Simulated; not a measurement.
Results of a calculation; reference values are marked as such.
Pa81+, configuration [Ne]. Code: a radial shooting solver on a logarithmic mesh with Libxc functionals. Model: scalar-relativistic Kohn-Sham, PBE, spin-unpolarised, spherical densities, point nucleus.

Normalised radial functions P(r) = r R(r), r in bohr:

```
   r/bohr * 1s (the largest magnitude, 7.46, reaches the edge; | marks zero)
 0.001598 |                            *
   0.0022 |                                  *
  0.00303 |                                         *
 0.004173 |                                               *
 0.005747 |                                                    *
 0.007914 |                                                      *
   0.0109 |                                                    *
  0.01501 |                                              *
  0.02067 |                                   *
  0.02846 |                     *
   0.0392 |          *
  0.05398 |   *
  0.07434 |*
   0.1024 *
    0.141 *
   0.1926 *
   0.2652 *
   0.3653 *
```

1s: eigenvalue -121393 eV, 0 radial nodes, <r> = 0.0138 bohr, 90 % of the charge inside 0.0256 bohr.

Run time: the calculation behind this needed 0.06 s of wall time on one thread (processor not recorded).
